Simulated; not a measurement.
Born–Oppenheimer molecular dynamics of H$_{3}$NOSiZn (7 atoms, charge 0, multiplicity 1). It starts at the highest image of a converged band. Of that band: The profile has 2 maxima (images 2, 5) with wells between them (image 3): this band takes more than one step, which may be the mechanism or a detour left from its start path. Neighbouring images differ by up to 2.6 eV, so the band resolves the path poorly. A vibrational analysis at the climbing image gives one clearly imaginary mode, 1543i cm⁻¹: a first-order saddle point.

These are results of an electronic-structure code, RKS PBE0-D4/def2-SVP, not measurements.

```yaml
ensemble: NVE (velocity Verlet)
time_step: 0.5 fs
steps_asked: 200
starting_velocities_drawn_for: 100 K
seed: 10653
```

First frame:

```xyz
7
Properties=species:S:1:pos:R:3
N -0.224 1.002 -0.353
Si 0.938 -0.434 -0.535
O 0.233 -1.769 -0.097
Zn -0.756 -2.687 1.482
H -1.181 1.017 0.022
H -0.025 1.843 -0.898
H 1.076 0.961 0.332
```

(1) How far do the bonds stretch over the last three quarters of this one trajectory? (Pairs bonded in most of those frames.)

Answers

(1) 
```tsv
bond	mean (Å)	spread (Å)	shortest	longest
N1–Si2	1.734	0.080	1.61	1.90
N1–H5	1.023	0.013	1.00	1.05
N1–H6	1.021	0.015	0.99	1.05
Si2–O3	1.580	0.068	1.47	1.69
Si2–H7	1.611	0.118	1.41	1.81
O3–Zn4	2.080	0.089	1.94	2.32
```

Mean temperature of the second half: 2097 K. The conserved energy stayed within 0.32 meV per atom of its start (net change -0.087 meV per atom), so the integration is sound. The system heated up, since it started high on the potential surface and ran downhill. A run of 0.1 ps of so small a system gives no equilibrium averages. The orbitals stay closed-shell, which can raise the energy where a bond breaks towards radicals; this wasn't checked here.

Time of the run: 8.1 min on 2 threads of Arm Neoverse V2, on a shared host, peak memory 0.2 GiB.
